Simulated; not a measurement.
Calculated with an electronic-structure code (gas phase, PBE0-D4/def2-TZVP geometries, no zero-point term in ΔE). CBS: MP2 limit from def2 TZ/QZ plus the TZ coupled-cluster correction, frozen cores. DFT in def2-TZVPP. B3LYP here is the variant with VWN-RPA as its local correlation; programs differ in this. def2 core potentials past Kr. For Br, In outer-core shells are correlated without core-valence functions, which leaves a few kJ/mol of doubt a bond. Scalar relativity is left out up to krypton. One conformer a species, not always the lowest.

Consider the redistribution: `C[Si](C)(N)F` + `[OH][In]([SH])[Br]` → `C[Si](C)(N)S` + `[OH][In]([F])[Br]`.

Q: Is it downhill or uphill in electronic energy at CCSD(T)/CBS, and by how much? (Estimate.)

A: The calculation gave: Uphill: ΔE = +137.5 kJ/mol.

Q: What do these levels give: PBE-D4, r2SCAN-D4, B3LYP-D4, ωB97X-V, ωB97M-V, B2PLYP, PBE, r2SCAN, PBE0, B3LYP, CCSD/def2-TZVPP, MP2/CBS(def2)? (Best estimate.)

A: Computed: PBE-D4 124.8, r2SCAN-D4 135.4, B3LYP-D4 136.4, ωB97X-V 133.2, ωB97M-V 138.2, B2PLYP 140.7, PBE 128.1, r2SCAN 136.3, PBE0 136.5, B3LYP 141.7, CCSD/def2-TZVPP 144.2, MP2/CBS(def2) 138.0 kJ/mol.

Largest T1 diagnostic among the species: 0.014.

From PBE to PBE0 (25 % exact exchange), in def2-TZVPP and without D4, ΔE moves by +8.4 kJ/mol. In def2-TZVPP, CCSD(T) changes the Hartree–Fock value by −12.0 kJ/mol (the triples alone add −3.4 kJ/mol) and MP2 changes it by −11.5 kJ/mol. The D4 term adds −5.3 kJ/mol with B3LYP and −2.9 kJ/mol with PBE0; it sums over pairs of atoms, weighted by their polarisabilities, and B3LYP, whose exchange is more repulsive, gets the larger term.

Wall-clock times of runs on species here (5 to 14 atoms): PBE-D4/def2-TZVPP single point (4 runs), 1.1 to 3.6 s each; r2SCAN-D4/def2-TZVPP single point (4 runs), 1.9 to 7 s each; wB97M-V/def2-TZVPP single point (4 runs), 4.6 to 17 s each; PBE0-D4/def2-TZVP vibrational analysis (2 runs), 43 s to 2.5 min each. They ran on 2 to 4 threads of various AMD EPYC, Arm Neoverse and Intel Xeon processors (where recorded). Some hosts were shared with other jobs. The program was a development build.
